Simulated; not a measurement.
Reactions of `CC(Br)=[CH][AlH2]`.

Program: an electronic-structure code. Geometries: PBE0-D4/def2-TZVP. ΔE: electronic, gas phase. CBS: MP2 limit from def2 TZ/QZ plus the TZ coupled-cluster correction, frozen cores. This one scheme is used for every species. Double bonds are as drawn, so ΔE can hold a change between cis and trans. Elements past krypton have def2 core potentials. For Br, In outer-core shells are correlated without core-valence functions, which leaves a few kJ/mol of doubt a bond. Scalar relativity is left out up to krypton. One conformer a species, not always the lowest.

**Question.** Order these by ΔE at CCSD(T)/CBS, lowest first. (An estimate is asked.)
A. `C/C(Br)=[CH]\[AlH2]` + `CB1CC1` → `[AlH2][B]1CC1` + `C/C=C(\C)Br`
B. `C/C(Br)=[CH]\[AlH2]` + `[CH3][InH][Cl]` → `[AlH2][InH][Cl]` + `C/C=C(\C)Br`
C. `C/C(Br)=[CH]\[AlH2]` + `C#CC` → `C#[C][AlH2]` + `C/C=C(\C)Br`
D. `C/C(Br)=[CH]\[AlH2]` + `NC[SiH2]F` → `NC[SiH2][AlH2]` + `C/C(Br)=C\F`
E. `C/C(Br)=[CH]\[AlH2]` + `C[S][AlH2]` → `[AlH2][S][AlH2]` + `C/C=C(\C)Br`

**Answer.** E (-134.1 kJ/mol), C (-31.1 kJ/mol), B (-8.1 kJ/mol), A (+61.0 kJ/mol), D (+245.0 kJ/mol).

Largest T1 diagnostic: 0.014, for `[AlH2][InH][Cl]`.

Wall times of runs on species here (6 to 12 atoms): PBE0-D4/def2-TZVP relaxation (13 runs), 4.9 to 98 s each; PBE0-D4/def2-TZVP vibrational analysis (10 runs), 21 s to 2.5 min each. They ran on 2 to 4 threads of various AMD EPYC, Arm Neoverse and Intel Xeon processors (where recorded). Some hosts were shared, and the program was a development build.
